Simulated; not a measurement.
Consider the redistribution: `CO[SiH2][O][GeH3]` + `[CH3][In]([CH3])[F]` → `[CH3][In]([F])[GeH3]` + `CO[SiH2]OC`.

Isolated molecules relaxed with PBE0-D4/def2-TZVP; ΔE leaves out vibrations. CBS: MP2 limit from def2 TZ/QZ plus the TZ coupled-cluster correction, frozen cores. DFT in def2-TZVPP. def2 core potentials past Kr. For Ge, In outer-core shells are correlated without core-valence functions, which leaves a few kJ/mol of doubt a bond. Scalar relativity is left out up to krypton. Each species was taken in one conformer, which may not be the lowest.

`CO[SiH2][O][GeH3]`:

Cartesian coordinates in Å:
```
C -1.830 -1.387 -0.133
O -0.942 -0.315 0.072
Si 0.392 -0.395 1.026
O 1.289 0.917 0.714
Ge 1.493 1.869 -0.779
H -2.441 -1.574 0.757
H -2.495 -1.129 -0.959
H -1.298 -2.310 -0.392
H 0.028 -0.384 2.466
H 1.123 -1.654 0.701
H 2.768 2.690 -0.555
H 1.650 0.903 -1.965
H 0.263 2.769 -0.952
```

`[CH3][In]([CH3])[F]`:

Z-matrix (Å, degrees):
```
C
In 1 2.131
H 1 1.089 2 112.3
H 1 1.091 2 108.6 3 121.3
H 1 1.091 2 108.5 3 -121.3
C 2 2.131 1 144.4 3 -0.6
F 2 1.980 1 107.8 3 179.5
H 6 1.091 2 108.5 1 -121.2
H 6 1.089 2 112.3 1 0.1
H 6 1.091 2 108.5 1 121.4
```

`[CH3][In]([F])[GeH3]`:

```xyz
10

C    -0.934    1.588   -1.274
In   -0.505   -0.191   -0.166
F    -2.016   -1.443   -0.371
Ge    1.330   -1.247    1.329
H    -2.013    1.744   -1.273
H    -0.600    1.454   -2.304
H    -0.430    2.456   -0.850
H     0.889   -2.611    1.876
H     2.626   -1.433    0.519
H     1.654   -0.318    2.513
```

`CO[SiH2]OC`:

Cartesian coordinates in Å:
```
C -0.149 1.482 1.533
O -0.253 0.085 1.370
Si -0.988 -0.622 0.091
O -0.210 -0.377 -1.328
C 1.065 -0.905 -1.617
H -1.101 1.985 1.325
H 0.134 1.688 2.566
H 0.616 1.901 0.871
H -1.006 -2.066 0.428
H -2.334 -0.037 -0.122
H 1.235 -0.826 -2.692
H 1.140 -1.960 -1.330
H 1.851 -0.348 -1.096
```

```json
{"level": "B2PLYP", "ΔE (kJ/mol)": "60.6"}
{"level": "CCSD/def2-TZVPP", "ΔE (kJ/mol)": "66.1"}
```

(1) What does CCSD(T)/CBS give? (An estimate is asked.)

Largest T1 diagnostic among the species: 0.014.

## Answers

(1) Computed: +63.0 kJ/mol. The listed levels differ from it by -2.4, 3.1 kJ/mol.

From PBE to PBE0 (25 % exact exchange), in def2-TZVPP and without D4, ΔE moves by +5.0 kJ/mol.

CCSD(T)/CBS has its own doubt, a few kJ/mol and more with outer-core shells, so smaller differences from it don't rank the levels.

Wall times of runs on species here (10 to 13 atoms): PBE0-D4/def2-TZVPP single point (4 runs), 2.1 to 3.5 s each on 2 to 4 threads, plus one NVIDIA H100 GPU for one of the runs; PBE0-D4/def2-TZVP relaxation (4 runs), 22 to 67 s each on 2 to 4 threads, plus one NVIDIA H100 GPU for one of the runs; CCSD(T)/def2-TZVPP single point (4 runs), 8.5 s to 4.6 min each on 2 to 4 threads, plus one NVIDIA H100 GPU for one of the runs; PBE0-D4/def2-TZVP vibrational analysis (3 runs), 1.7 to 3.4 min each on 4 threads. They ran on various AMD EPYC, Arm Neoverse and Intel Xeon processors (where recorded). Some hosts and some GPUs were shared, so the times are rough. The program was a development build.
